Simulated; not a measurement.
Species: Pu V. Configuration: [Rn] 5f4.

Method: Dirac Kohn-Sham, BLYP, spin-unpolarised, spherical densities, point nucleus; open shells fill j = l - 1/2 first; computed with a radial shooting solver on a logarithmic mesh with Libxc functionals.

Energy parts (Ry):
part                        energy
total                  -59381.4553
kinetic                 73804.2321
electron-nucleus      -153983.0858
Hartree                 21794.1761
exchange-correlation     -996.7777

Orbitals (lengths in bohr, moments of r in powers of bohr; <r^-3> diverges for s and p1/2):
| orbital | occ. | eigenvalue (Ry) | <r> | <r^-3> | <r^4> | <r^2> |
|---|---|---|---|---|---|---|
| 1s1/2 | 2 | -8978.287 | 0.01320 | - | 1.739e-07 | 0.0002456 |
| 2s1/2 | 2 | -1692.949 | 0.05462 | - | 0.00002335 | 0.003608 |
| 2p1/2 | 2 | -1633.166 | 0.04412 | - | 0.00001329 | 0.002476 |
| 2p3/2 | 4 | -1319.621 | 0.05463 | 38220 | 0.00002605 | 0.003639 |
| 3s1/2 | 2 | -432.5756 | 0.1424 | - | 0.0008303 | 0.02336 |
| 3p1/2 | 2 | -405.5065 | 0.1336 | - | 0.0007023 | 0.02095 |
| 3p3/2 | 4 | -332.8457 | 0.1525 | 9569 | 0.001146 | 0.02705 |
| 3d3/2 | 4 | -290.5500 | 0.1313 | 1707 | 0.0007212 | 0.02024 |
| 3d5/2 | 6 | -275.9997 | 0.1369 | 1297 | 0.0008285 | 0.02186 |
| 4s1/2 | 2 | -113.8654 | 0.3089 | - | 0.01667 | 0.1079 |
| 4p1/2 | 2 | -101.6141 | 0.3069 | - | 0.01691 | 0.1074 |
| 4p3/2 | 4 | -82.45985 | 0.3440 | 2555 | 0.02632 | 0.1344 |
| 4d3/2 | 4 | -63.12525 | 0.3398 | 429.5 | 0.02726 | 0.1331 |
| 4d5/2 | 6 | -59.63039 | 0.3508 | 317.3 | 0.03076 | 0.1416 |
| 4f5/2 | 6 | -34.19354 | 0.3379 | 79.40 | 0.03157 | 0.1335 |
| 4f7/2 | 8 | -33.26563 | 0.3433 | 74.10 | 0.03346 | 0.1376 |
| 5s1/2 | 2 | -27.88003 | 0.6391 | - | 0.2920 | 0.4567 |
| 5p1/2 | 2 | -23.04764 | 0.6632 | - | 0.3475 | 0.4939 |
| 5p3/2 | 4 | -18.37755 | 0.7421 | 620.7 | 0.5446 | 0.6181 |
| 5d3/2 | 4 | -11.32208 | 0.8241 | 87.45 | 0.8918 | 0.7707 |
| 5d5/2 | 6 | -10.62332 | 0.8514 | 63.68 | 1.017 | 0.8227 |
| 5f5/2 | 4 | -3.16255 | 1.222 | 8.130 | 5.936 | 1.780 |
| 5f7/2 | 0 | -3.07208 | 1.249 | 7.438 | 6.491 | 1.859 |
| 6s1/2 | 2 | -6.53058 | 1.382 | - | 6.398 | 2.128 |
| 6p1/2 | 2 | -5.06966 | 1.522 | - | 9.686 | 2.591 |
| 6p3/2 | 4 | -4.23174 | 1.726 | 108.5 | 15.93 | 3.326 |
| 6d3/2 | 0 | -2.50559 | 2.254 | 10.38 | 48.60 | 5.712 |
| 6d5/2 | 0 | -2.42325 | 2.327 | 7.537 | 54.86 | 6.083 |
| 7s1/2 | 0 | -2.32789 | 2.969 | - | 129.3 | 9.740 |
| 7p1/2 | 0 | -1.92076 | 3.322 | - | 204.0 | 12.21 |
| 7p3/2 | 0 | -1.73198 | 3.631 | 26.13 | 290.5 | 14.60 |

The highest occupied level is 5f5/2 at -43.029 eV. For comparison, the ionisation energy in NIST's Atomic Spectra Database is 49 eV (theoretical). In exact Kohn-Sham theory the highest level is minus the ionisation energy, but local and semilocal functionals leave it too shallow, through self-interaction and a potential that decays too fast; potentials with the right tail come closer. The density falls to 0.001 e/bohr^3 at r = 3.38 bohr.

Beside tabulated values, note that spin-unpolarised runs miss the spin-polarisation part of the exchange energy of open shells.

Cost: the calculation behind this needed 0.31 s on one thread (processor not recorded).
